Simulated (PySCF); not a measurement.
C4H9FOSi.
Geometry (GFN2-xTB, Å), atoms numbered from 1 in this order:
```
atom  x, y, z in Å
F1     2.8330   -0.9544    0.1451
C2     2.1179    0.2154    0.1136
C3     0.7156   -0.0348   -0.4359
C4    -0.1395   -0.9163    0.4812
C5    -1.6023   -0.6405    0.1347
Si6   -1.5343    1.2052   -0.3396
O7     0.0847    1.2136   -0.5960
H8     2.6621    0.9148   -0.5279
H9     2.0756    0.6002    1.1373
H10    0.8078   -0.5058   -1.4246
H11    0.0503   -0.6209    1.5155
H12    0.1359   -1.9647    0.3663
H13   -1.9083   -1.2517   -0.7150
H14   -2.2549   -0.8946    0.9656
H15   -1.8263    2.1254    0.7532
H16   -2.2249    1.5181   -1.5849
```

Computed with TDDFT wB97X-D/def2-SVPD, vertical, gas phase, core orbitals frozen in the response (PySCF 2.14.0, density-fitted response routines).

| state | E (eV) | E (hartree) | f | main configurations (H = HOMO, L = LUMO) |
| --- | --- | --- | --- | --- |
| S1 | 7.30 | 0.2683 | 0.0024 | H→L (89%) |
| S2 | 7.83 | 0.2878 | 0.035 | H-1→L (90%) |
| S3 | 7.94 | 0.2916 | 0.025 | H→L+1 (75%) |
| S4 | 8.35 | 0.3067 | 0.034 | H-1→L+1 (87%) |
| S5 | 8.62 | 0.3170 | 0.024 | H-2→L (72%) |
| S6 | 8.69 | 0.3195 | 0.012 | H→L+2 (69%), H→L+1 (9%) |
| S7 | 8.80 | 0.3235 | 0.0021 | H→L+3 (61%) |
| S8 | 8.92 | 0.3277 | 0.0058 | H→L+4 (53%), H-3→L (14%) |

Triplets, Tamm–Dancoff:

| state | E (eV) | λ (nm) | main configurations (H = HOMO, L = LUMO) |
| --- | --- | --- | --- |
| T1 | 7.05 | 176.0 | H→L (85%) |
| T2 | 7.39 | 167.9 | H-1→L (88%) |
| T3 | 7.75 | 159.9 | H→L+1 (66%), H→L+5 (12%), H→L+2 (9%) |

The lowest singlet lies at 7.30 eV (170 nm, vacuum ultraviolet) and is very weak; its leading configuration is HOMO→LUMO (89%). The strongest level in the table is S2 at 7.83 eV (158 nm, f = 0.035). Löwdin shares by element: HOMO oxygen 45%, carbon 12% or more, silicon 10%, hydrogen 8% or more (atoms not listed hold the other 24%); LUMO silicon 38%, hydrogen 24% or more, oxygen 12% (atoms not listed hold the other 25%). Orbital energies (eV): HOMO-3 -11.47, HOMO-2 -10.88, HOMO-1 -10.53, HOMO -9.98, LUMO 1.99, LUMO+1 2.15, LUMO+2 2.75. Of the 8 states listed, 5 reach f = 0.01 and none stays under 0.0005. The oscillator strengths of these states sum to 0.141; summed over the whole spectrum of an exact calculation they would give the number of electrons, 64 (Thomas–Reiche–Kuhn). Singlets were solved by full linear response, triplets in the Tamm–Dancoff approximation.

The run took 90 s wall (grids of density and orbitals included) on one thread, Arm Neoverse N1 (aarch64), shared host, and the process peaked at 0.91 GiB of memory.

One conformer stands for the species.
